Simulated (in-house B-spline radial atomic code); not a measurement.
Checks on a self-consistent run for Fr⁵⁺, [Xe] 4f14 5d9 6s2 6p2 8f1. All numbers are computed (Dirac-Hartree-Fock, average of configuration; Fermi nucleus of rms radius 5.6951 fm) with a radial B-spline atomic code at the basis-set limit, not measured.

| orbital | q | ε (Eh) | <1/r> | <r²> | small-component weight |
| --- | --- | --- | --- | --- | --- |
| 1s1/2 | 2 | -3745.15610 | 111.259 | 0.000305665 | 0.11186 |
| 2s1/2 | 2 | -693.17384 | 27.8223 | 0.00454198 | 0.026103 |
| 2p1/2 | 2 | -666.16604 | 27.7314 | 0.00317335 | 0.026179 |
| 2p3/2 | 4 | -559.11564 | 21.3536 | 0.00434257 | 0.022617 |
| 3s1/2 | 2 | -175.86681 | 10.1856 | 0.029315 | 0.0088974 |
| 3p1/2 | 2 | -163.67477 | 10.0812 | 0.0265505 | 0.0088327 |
| 3p3/2 | 4 | -139.10391 | 8.41077 | 0.0327255 | 0.0078055 |
| 3d3/2 | 4 | -119.59164 | 8.29269 | 0.0248268 | 0.0076604 |
| 3d5/2 | 6 | -114.51456 | 7.93647 | 0.026488 | 0.0073913 |
| 4s1/2 | 2 | -46.13938 | 4.33483 | 0.138088 | 0.0031239 |
| 4p1/2 | 2 | -40.70649 | 4.22285 | 0.139113 | 0.0030245 |
| 4p3/2 | 4 | -34.40836 | 3.66921 | 0.167 | 0.0026598 |
| 4d3/2 | 4 | -25.63173 | 3.47406 | 0.170119 | 0.0024429 |
| 4d5/2 | 6 | -24.44945 | 3.35011 | 0.179519 | 0.0023441 |
| 5s1/2 | 2 | -11.78501 | 1.85307 | 0.632136 | 0.00090387 |
| 5p1/2 | 2 | -9.67921 | 1.74101 | 0.701615 | 0.00081945 |
| 5p3/2 | 4 | -8.31094 | 1.54596 | 0.840663 | 0.0007047 |
| 4f5/2 | 6 | -12.92634 | 3.04751 | 0.181947 | 0.0019855 |
| 4f7/2 | 8 | -12.63932 | 3.00085 | 0.186962 | 0.0019451 |
| 5d3/2 | 3.6 | -5.17579 | 1.33112 | 1.105 | 0.00054585 |
| 5d5/2 | 5.4 | -4.97717 | 1.2862 | 1.16956 | 0.00051737 |
| 6s1/2 | 2 | -3.47678 | 0.809301 | 2.93769 | 0.00023394 |
| 6p1/2 | 0.66667 | -2.89951 | 0.734806 | 3.51185 | 0.00019873 |
| 6p3/2 | 1.3333 | -2.63243 | 0.667064 | 4.12485 | 0.00017167 |
| 8f5/2 | 0.42857 | -0.42932 | 0.151443 | 102.261 | 2.1137e-05 |
| 8f7/2 | 0.57143 | -0.42819 | 0.150801 | 102.869 | 2.0944e-05 |

Electron-electron repulsion V_ee = 8578.3243 hartree.

What total energy follows from the eigenvalues?

The eigenvalues count the repulsion twice, so E = Σqε - V_ee = -15720.136 - 8578.324 = -24298.460 hartree; the run printed -24298.460.

Does the Dirac virial theorem hold?

For a point nucleus E = -2c²Σq·w, with w the small-component weight. Here Σq·w = 0.64654 and c = 137.0360, so the ratio E/(-2c²Σq·w) is 1.000648; the finite nucleus accounts for the departure from 1.

What diamagnetic shielding (Lamb formula) and susceptibility (Langevin formula) do the radii give?

σ = (α²/3)Σq<1/r> = 710.346/(3·137.036²) = 12609 ppm, and χ = -0.79199×10⁻⁶·Σq<r²> = -109.9×10⁻⁶ cm³/mol with Σq<r²> = 138.75 bohr². Both are non-relativistic formulas without the paramagnetism of open shells; for so heavy an element the full relativistic shielding is larger by tens of per cent and can be twice as large.

Cost: the calculation behind this took 3.1 s of wall time on one thread (processor not recorded).
